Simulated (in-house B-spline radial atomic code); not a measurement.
Checks on a self-consistent run for the radon ion Rn⁶⁺, [Xe] (4f5/2)6 (4f7/2)7 5d10 6s2 6p1. Computed with a radial B-spline atomic code at the basis-set limit: Dirac-Hartree-Fock, average of the jj configuration, Fermi nucleus of rms radius 5.6915 fm.

```tsv
orbital	q	ε (Eh)	<1/r>	<r²>	small-component weight
1s1/2	2	-3644.68529	109.17	0.000315312	0.10894
2s1/2	2	-672.43064	27.2392	0.00469458	0.025367
2p1/2	2	-645.94816	27.1483	0.00328711	0.025437
2p3/2	4	-544.73321	21.0707	0.00445818	0.022062
3s1/2	2	-170.53470	9.98038	0.0302991	0.0086304
3p1/2	2	-158.60557	9.87537	0.0274794	0.008563
3p3/2	4	-135.41887	8.28693	0.0336613	0.0075935
3d3/2	4	-116.28267	8.16683	0.0255895	0.0074455
3d5/2	6	-111.43059	7.82683	0.0272349	0.0071932
4s1/2	2	-44.84790	4.25594	0.142498	0.003032
4p1/2	2	-39.56870	4.14542	0.143667	0.0029345
4p3/2	4	-33.58408	3.61842	0.1715	0.0025907
4d3/2	4	-25.05576	3.42911	0.174375	0.0023836
4d5/2	6	-23.85030	3.30796	0.183827	0.0022865
4f5/2	6	-12.70924	3.00762	0.186356	0.001934
4f7/2	7	-12.40965	2.96234	0.191469	0.0018951
5s1/2	2	-11.48156	1.81971	0.653694	0.00087497
5p1/2	2	-9.44508	1.70837	0.726796	0.00079189
5p3/2	4	-8.15159	1.52131	0.867458	0.00068255
5d3/2	4	-5.07372	1.3056	1.14517	0.00052402
5d5/2	6	-4.88081	1.26018	1.21431	0.00049497
6s1/2	2	-3.43280	0.789311	3.07911	0.00022255
6p1/2	0.33333	-2.91340	0.713391	3.70258	0.00018682
6p3/2	0.66667	-2.67261	0.649295	4.32705	0.00016166
```

Electron-electron repulsion V_ee = 8303.7803 hartree.

**Question.** What total energy follows from the eigenvalues?

**Answer.** The eigenvalues count the repulsion twice, so E = Σqε - V_ee = -15282.006 - 8303.780 = -23585.787 hartree; the run printed -23585.787.

**Question.** Does the Dirac virial theorem hold?

**Answer.** For a point nucleus E = -2c²Σq·w, with w the small-component weight. Here Σq·w = 0.62761 and c = 137.0360, so the ratio E/(-2c²Σq·w) is 1.000607; the finite nucleus accounts for the departure from 1.

**Question.** What diamagnetic shielding (Lamb formula) and susceptibility (Langevin formula) do the radii give?

**Answer.** σ = (α²/3)Σq<1/r> = 695.682/(3·137.036²) = 12349 ppm, and χ = -0.79199×10⁻⁶·Σq<r²> = -27.28×10⁻⁶ cm³/mol with Σq<r²> = 34.442 bohr². Both are non-relativistic formulas without the paramagnetism of open shells; for so heavy an element the full relativistic shielding is larger by tens of per cent and can be twice as large.

The calculation behind this took 1.4 s (wall time) on one thread (processor not recorded).
